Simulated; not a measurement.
Born–Oppenheimer molecular dynamics of ClH7OSi2 (11 atoms, charge 0, multiplicity 1). It starts at the highest image of a converged band. Of that band: Neighbouring images differ by up to 1.6 eV, so the band resolves the path poorly. A vibrational analysis at the climbing image gives one clearly imaginary mode, 1032i cm⁻¹: a first-order saddle point.

The calculation used RKS PBE-D4/def2-SVP.

- ensemble: NVE (velocity Verlet)
- time step: 0.5 fs
- steps asked: 200
- starting velocities drawn for: 300 K
- seed: 3511

First frame:

```xyz
11
Properties=species:S:1:pos:R:3
Si 0.111 -0.100 -0.013
H 0.510 0.214 1.634
H 1.419 0.463 -0.472
H -1.083 0.797 0.068
Cl -0.425 -1.204 -1.823
O 0.097 -1.700 0.908
Si -0.171 -3.380 0.527
H 0.854 -3.839 -0.458
H 0.030 -4.053 1.853
H -1.573 -3.566 0.047
H 0.371 -0.982 1.711
```

Task: What does the run give?

Result: All steps were run.

```
steps done                                               : 200
time covered                                             : 100 fs
mean temperature over the second half                    : 729 K
spread of the potential energy over the second half      : 19.1 meV per atom
mean potential energy of the second half above the start : -45.4 meV per atom
```

The conserved energy stayed within 0.085 meV per atom of its start (net change 0.019 meV per atom), so the integration is sound. The kinetic energy rose, since the run started high on the potential surface and went downhill. It ends in pieces (ClH3Si + H4OSi), so much of that is their flight and rotation, not heat. A run of 0.1 ps of so small a system gives no equilibrium averages. The orbitals stay closed-shell, which can raise the energy where a bond breaks towards radicals; this wasn't checked here.

Task: What happens to the structure?

Result: Between its relaxed ends the band would form Si1–O6, H2–H11 and break Si1–H2, O6–H11. These pairs go: Si1–O6 1.85 → 3.41 Å, H2–H11 1.21 → 4.20 Å, Si1–H2 1.72 → 1.50 Å, O6–H11 1.11 → 0.97 Å. In the last frame they stand as before the step (other bonds may differ from the relaxed reactants and products). It ends as ClH3Si + H4OSi. Pairs count as bonded within 1.25 times the sum of covalent radii (0.12 Å more for H–H). This is one draw of velocities; another would differ in detail.

Task: How do temperature and energy run in time?

Result: 
```
time (fs)  T (K)  potential energy less start (eV)  conserved less start (meV/atom)
        0    300                             0.000                             0.00
        3    216                             0.098                             0.07
        6    186                             0.132                             0.03
        9    141                             0.185                             0.07
       12    181                             0.139                             0.07
       15    305                            -0.006                             0.01
       18    326                            -0.030                             0.07
       21    408                            -0.125                             0.01
       24    385                            -0.099                             0.05
       27    371                            -0.082                             0.06
       30    431                            -0.152                             0.00
       33    357                            -0.066                             0.07
       36    365                            -0.076                             0.03
       39    363                            -0.073                             0.04
       42    354                            -0.062                             0.07
       45    451                            -0.175                             0.02
       48    462                            -0.188                             0.06
       51    487                            -0.217                             0.03
       54    465                            -0.192                             0.03
       57    410                            -0.127                             0.08
       60    476                            -0.205                             0.03
       63    526                            -0.262                             0.06
       66    660                            -0.418                             0.04
       69    810                            -0.593                             0.01
       72    850                            -0.639                             0.05
       75    914                            -0.714                             0.02
       78    874                            -0.668                             0.03
       81    790                            -0.570                             0.06
       84    785                            -0.564                             0.02
       87    739                            -0.510                             0.07
       90    812                            -0.595                             0.04
       93    907                            -0.706                             0.02
       96    928                            -0.730                             0.06
       99    966                            -0.775                             0.01
```

Time of the run: 6.9 min on 2 threads of Arm Neoverse V1, with other jobs on the host, peak memory 0.14 GiB.
